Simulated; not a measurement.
Values are calculated unless marked as measured or tabulated.
Species: the arsenic ion As3+. Configuration: [Ar] 3d10 4s2 (the NIST ground configuration).

Code: a radial shooting solver on a logarithmic mesh with Libxc functionals. Model: Dirac Kohn-Sham, PBE, spin-unpolarised, spherical densities, finite nucleus; Fermi nuclear charge, rms radius 4.0968 fm.

Energy parts (eV):
| part | energy |
|---|---|
| total | -61467.794 |
| kinetic | 62856.572 |
| electron-nucleus | -147349.688 |
| Hartree | 25278.631 |
| exchange-correlation | -2253.308 |

Orbitals (lengths in bohr, moments of r in powers of bohr; <r^-3> diverges for s and p1/2; r(max) is where P^2 peaks):
[
 {"orbital": "1s1/2", "occ.": "2", "eigenvalue (eV)": "-11750.81", "<r^-3>": "-", "r(max)": "0.02973", "<1/r>": "33.47", "<r>": "0.04550", "small-component weight": "1.43e-02"},
 {"orbital": "2s1/2", "occ.": "2", "eigenvalue (eV)": "-1520.735", "<r^-3>": "-", "r(max)": "0.1701", "<1/r>": "7.417", "<r>": "0.2025", "small-component weight": "2.78e-03"},
 {"orbital": "2p1/2", "occ.": "2", "eigenvalue (eV)": "-1362.411", "<r^-3>": "-", "r(max)": "0.1342", "<1/r>": "7.380", "<r>": "0.1746", "small-component weight": "2.77e-03"},
 {"orbital": "2p3/2", "occ.": "4", "eigenvalue (eV)": "-1325.839", "<r^-3>": "1064", "r(max)": "0.1373", "<1/r>": "7.166", "<r>": "0.1783", "small-component weight": "2.72e-03"},
 {"orbital": "3s1/2", "occ.": "2", "eigenvalue (eV)": "-224.6497", "<r^-3>": "-", "r(max)": "0.5217", "<1/r>": "2.395", "<r>": "0.5979", "small-component weight": "6.49e-04"},
 {"orbital": "3p1/2", "occ.": "2", "eigenvalue (eV)": "-171.4304", "<r^-3>": "-", "r(max)": "0.5153", "<1/r>": "2.272", "<r>": "0.6095", "small-component weight": "5.98e-04"},
 {"orbital": "3p3/2", "occ.": "4", "eigenvalue (eV)": "-166.4022", "<r^-3>": "147.6", "r(max)": "0.5238", "<1/r>": "2.220", "<r>": "0.6200", "small-component weight": "5.82e-04"},
 {"orbital": "3d3/2", "occ.": "4", "eigenvalue (eV)": "-75.3424", "<r^-3>": "17.41", "r(max)": "0.4750", "<1/r>": "1.925", "<r>": "0.6695", "small-component weight": "4.59e-04"},
 {"orbital": "3d5/2", "occ.": "6", "eigenvalue (eV)": "-74.6080", "<r^-3>": "16.89", "r(max)": "0.4778", "<1/r>": "1.911", "<r>": "0.6740", "small-component weight": "4.54e-04"},
 {"orbital": "4s1/2", "occ.": "2", "eigenvalue (eV)": "-44.4251", "<r^-3>": "-", "r(max)": "1.532", "<1/r>": "0.7579", "<r>": "1.743", "small-component weight": "1.03e-04"},
 {"orbital": "4p1/2", "occ.": "0", "eigenvalue (eV)": "-33.1892", "<r^-3>": "-", "r(max)": "1.734", "<1/r>": "0.6526", "<r>": "1.999", "small-component weight": "7.96e-05"},
 {"orbital": "4p3/2", "occ.": "0", "eigenvalue (eV)": "-32.7161", "<r^-3>": "14.02", "r(max)": "1.758", "<1/r>": "0.6431", "<r>": "2.025", "small-component weight": "7.80e-05"}
]

The highest occupied level is 4s1/2 at -44.425 eV. The electron density at the nucleus is 3.558e+04 e/bohr^3. For comparison, the ionisation energy in NIST's Atomic Spectra Database is 50.2 eV (measured). In exact Kohn-Sham theory the highest level is minus the ionisation energy, but local and semilocal functionals leave it too shallow, through self-interaction and a potential that decays too fast; potentials with the right tail come closer.

Timing: the calculation behind this took 0.09 s (wall time) on one thread of Arm Neoverse V2. The host was shared with other jobs, which can slow a run.
